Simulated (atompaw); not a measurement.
Ag (Z = 47): PAW (atompaw) pseudisation with PBEsol, scalar-relativistic reference atom.

The input file (atompaw 4.2.0.5):

```
Ag 47
GGA-PBESOL scalarrelativistic loggrid 1500 logderivrange -3 5 201
5 5 4 0 0 0
5 0 1
5 1 0
0 0 0
c
c
c
c
v
c
c
c
v
c
v
2
3.00 2.85 2.45 2.40
y
0.1
n
y
0.7
n
y
-0.15
n
modrrkj vanderbiltortho sinc
bessel
2.90
3.00
3.00
3.00
3.00
1.65
PWSCFOUT
UPFDX 0.0125d0 UPFXMIN -7.d0 UPFZMESH 47.d0
END
```

Command:

```bash
atompaw < Ag.input > Ag.log
```

The program printed (summary file):

```
[... start of the log left out ...]
   Valence                  :     -350.04506330008491

 PAW parameters:
       lmax =            2
         rc =    3.0037348071177075
        irc =         1121
   rc_shape =    2.8516381975514120
    rc_vloc =    2.4612385066928111
    rc_core =    2.4189741022901297
   Vloc: truncated form - Vps(r)=A.sin(qr)/r for r<rc
   Projector type: modified RKKJ projectors + Vanderbilt ortho.
   Sinc^2 compensation charge shape zeroed at   2.8516E+00

 Number of basis functions     6
 No.   n  nodes  l      Energy         Cp coeff         Occ
  1    5    4    0   -0.3249500E+00 -0.2581430E+01  0.1000000E+01
  2  999    5    0    0.1000000E+00  0.1953069E+00  0.0000000E+00
  3    5    3    1   -0.4913402E-01 -0.1837582E+02  0.0000000E+00
  4  999    4    1    0.7000000E+00  0.1668222E+00  0.0000000E+00
  5    4    1    2   -0.5477897E+00  0.2694753E+01  0.1000000E+02
  6  999    2    2   -0.1500000E+00  0.2592474E-01  0.0000000E+00

 Eigenvalues of overlap operator (in the basis of projectors):
    1       -1.57519091E-02
    2       -7.53827862E-03
    3       -1.64820794E-04
    4        8.83775110E-01
    5        5.21820430E+00
    6        2.92579880E+01

The overlap operator has at least one negative eigenvalue!
It might be not positive definite...
Program is stopping.
This probably means that your projectors are too similar
or that your PAW basis is incomplete.
Advice: try to change your input parameters (f.i. : reference energies).
```

The run stopped because the overlap operator built from these waves and projectors is not positive definite.

The run took about 8.5 s on one core of a shared server CPU.
